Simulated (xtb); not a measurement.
xtb input (GFN-FF):

```bash
xtb mol.xyz --gfnff --opt tight --chrg 0 --uhf 4
```
mol.xyz:
```
3

W     -0.00017704     0.00002192    -0.02491765
H      1.44210201     0.00689977     0.91176014
H     -1.42900082    -0.00852219     0.93214613
```

Output:

```
           -------------------------------------------------
          |                Calculation Setup                |
           -------------------------------------------------

          ==================== Thresholds ====================
          CN  :   150.00000
          rep :   500.00000
          disp:  2500.00000
          HB1 :   250.00000
          HB2 :   450.00000

          Pauling EN used:
          Z : 1  EN :  2.20
          Z :74  EN :  1.70
          electric field strengths (au): 0.000

           -------------------------------------------------
          |           Force Field Initialization            |
           -------------------------------------------------

          distances ...
          ----------------------------------------
          generating topology and atomic info file ...
          pair mat ...
          computing topology distances matrix with Floyd-Warshall algo ...
          making topology EEQ charges ...
          #fragments for EEQ constrain: 1
          ----------------------------------------
          generating topology and atomic info file ...
          pair mat ...
          computing topology distances matrix with Floyd-Warshall algo ...
          making topology EEQ charges ...
          #fragments for EEQ constrain: 1
          rings ...
          # BATM   0
          # H in HB   2

  atom   neighbors  erfCN metchar sp-hybrid imet pi  qest     coordinates
    1  W       2    1.86   0.16         2    2    0   0.220   -0.000335    0.000041   -0.047088
    2  H       1    0.94   0.01         0    0    0  -0.110    2.725178    0.013039    1.722977
    3  H       1    0.94   0.01         0    0    0  -0.110   -2.700420   -0.016105    1.761501

          #atoms :   3
          #bonds :   2
          #angl  :   1
          #tors  :   0
          #nmol  :   1
          #optfrag :   1
           -------------------------------------------------
          |                   G F N - F F                   |
          |          A general generic force-field          |
          |                  Version 1.0.3                  |
           -------------------------------------------------
          Number of HB bonds (bound hydrogen)     0
          Number of HB bonds (unbound hydrogen)   0
          Number of XB bonds                      0

 E+G (total)                   0 d,  0 h,  0 min,  0.000 sec
 distance/D3 list               ...        0 min,  0.000 sec (  1.837%)
 non bonded repulsion           ...        0 min,  0.000 sec ( 20.793%)
[...]
     iter. time                 ...        0 min,  0.000 sec
 * total energy  :    -0.2189746 Eh     change       -0.6166984E-07 Eh
   gradient norm :     0.0000057 Eh/α   predicted    -0.3474843E-07 ( -43.65%)
   displ. norm   :     0.0008673 α      lambda       -0.5180862E-08
   maximum displ.:     0.0008610 α      in ANC's #1, #2, #3, ...

   *** GEOMETRY OPTIMIZATION CONVERGED AFTER 6 ITERATIONS ***

------------------------------------------------------------------------
 total energy gain   :        -0.0048571 Eh       -3.0479 kcal/mol
 total RMSD          :         0.1554181 a0        0.0822 Å
 total power (kW/mol):        -2.1253734 (step)********** (real)
------------------------------------------------------------------------

 ANCopt (total)                0 d,  0 h,  0 min,  0.001 sec
 optimizer setup                ...        0 min,  0.000 sec (  8.879%)
 model hessian                  ...        0 min,  0.000 sec ( 11.062%)
 ANC generation                 ...        0 min,  0.000 sec ( 13.038%)
 coordinate transformation      ...        0 min,  0.000 sec (  2.443%)
 single point calculation       ...        0 min,  0.000 sec ( 14.026%)
 optimization log               ...        0 min,  0.000 sec ( 13.976%)
 hessian update                 ...        0 min,  0.000 sec (  1.211%)
 rational function              ...        0 min,  0.000 sec ( 14.487%)

================
 final structure:
================
3
 xtb: 6.7.1 (edcfbbe)
W            0.00063543175517       -0.00007869739517        0.08943610074701
H            1.42331300046135        0.00685133670214        0.85471379827095
H           -1.41102428221652       -0.00837313930697        0.87483872098204

 Bond Distances (Angstroems)
 ---------------------------
W1-H2=1.6155         W1-H3=1.6155         H2-W1=1.6155         H3-W1=1.6155
 W  H  Rav=1.6155 sigma=0.0000  Rmin=1.6155  Rmax=1.6155     2

 selected bond angles (degree)
 --------------------
H3-W1-H2=122.63

 selected dihedral angles (degree)
 ---------------------------------

           -------------------------------------------------
          |                Final Singlepoint                |
           -------------------------------------------------
         :::::::::::::::::::::::::::::::::::::::::::::::::::::
         ::                     SUMMARY                     ::
         :::::::::::::::::::::::::::::::::::::::::::::::::::::
         :: total energy              -0.218974574055 Eh    ::
         :: gradient norm              0.000005668712 Eh/a0 ::
         ::.................................................::
         :: bond energy               -0.208284519159 Eh    ::
         :: angle energy               0.000009843653 Eh    ::
         :: torsion energy             0.000000000000 Eh    ::
         :: repulsion energy           0.003323625940 Eh    ::
         :: electrostat energy        -0.013482050912 Eh    ::
         :: dispersion energy         -0.000541473577 Eh    ::
         :: HB energy                  0.000000000000 Eh    ::
         :: XB energy                  0.000000000000 Eh    ::
         :: bonded atm energy          0.000000000000 Eh    ::
         :: external energy            0.000000000000 Eh    ::
         :: add. restraining           0.000000000000 Eh    ::
         :: total charge               0.000000000000 e     ::
         :::::::::::::::::::::::::::::::::::::::::::::::::::::

           -------------------------------------------------
          |                Property Printout                |
           -------------------------------------------------

molecular dipole:
                 x           y           z       tot (Debye)
 q only:       -0.002       0.000      -0.272       0.690
           -------------------------------------------------
          |                Geometry Summary                 |
           -------------------------------------------------

      molecular mass/u    :      185.8576590
   center of mass at/Å    :        0.0006952      -0.0000861       0.0978457
  moments of inertia/u·Å² :        0.1198769E+01   0.4048951E+01   0.5247721E+01
rotational constants/cm⁻¹ :        0.1406245E+02   0.4163456E+01   0.3212372E+01

 * 2 selected distances

     #   Z          #   Z                                           value/Å
     1  74 W        2   1 H                                       1.6154597 (max)
     1  74 W        3   1 H                                       1.6154596 (min)

 * 1 distinct bonds (by element types)

   Z      Z             #   av. dist./Å        max./Å        min./Å
   1 H   74 W           2     1.6154596     1.6154597     1.6154596

optimized geometry written to: xtbopt.xyz

           -------------------------------------------------
          | TOTAL ENERGY               -0.218974574055 Eh   |
          | GRADIENT NORM               0.000005668712 Eh/α |
           -------------------------------------------------
########################################################################
[WARNING] Runtime exception occurred
-1- gfnff_setup: Could not read topology file.
########################################################################

------------------------------------------------------------------------
------------------------------------------------------------------------
 total:
 SCF:
 ANC optimizer:
Note: The following floating-point exceptions are signalling: IEEE_UNDERFLOW_FLAG IEEE_DENORMAL
normal termination of xtb
```
